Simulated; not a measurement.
AlH2(NCO) (CH₂AlNO). The state is a triplet with charge 0. Geometry r2SCAN-D4/def2-TZVP, that of the neutral singlet; atoms count from 1.

| atom | x (Å) | y (Å) | z (Å) |
| --- | --- | --- | --- |
| Al1 | -0.781 | -0.277 | -0.919 |
| H2 | -0.495 | 0.359 | -2.330 |
| H3 | -1.985 | -1.235 | -0.589 |
| N4 | 0.338 | 0.114 | 0.396 |
| C5 | 1.093 | 0.387 | 1.286 |
| O6 | 1.830 | 0.652 | 2.156 |

At PBE0-D4/def2-TZVP a singlet of charge 0 lies 4.87 eV below the triplet at the same geometry.

Problem. Estimate the Mulliken populations from the PBE0/def2-TZVP orbitals of the program.

Solution. 
```csv
atom,charge (e),spin (α − β)
Al1,-0.09,1.02
H2,0.06,0.27
H3,0.06,0.27
N4,-0.17,0.22
C5,0.32,0.04
O6,-0.18,0.19
```
Mulliken values depend strongly on the basis.

Problem. Where does the spin sit?

Solution. Summed by element: Al 1.02, H 0.53, N 0.22, C 0.04, O 0.19, of 2 unpaired in all. Largest on single atoms: Al1 1.02, H2 0.27, H3 0.27.

Problem. And the Mayer bond orders between heavy atoms (over 0.3)?

Solution. Al1–N4 1.10 (1.77 Å); N4–C5 1.88 (1.20 Å); C5–O6 2.05 (1.17 Å).
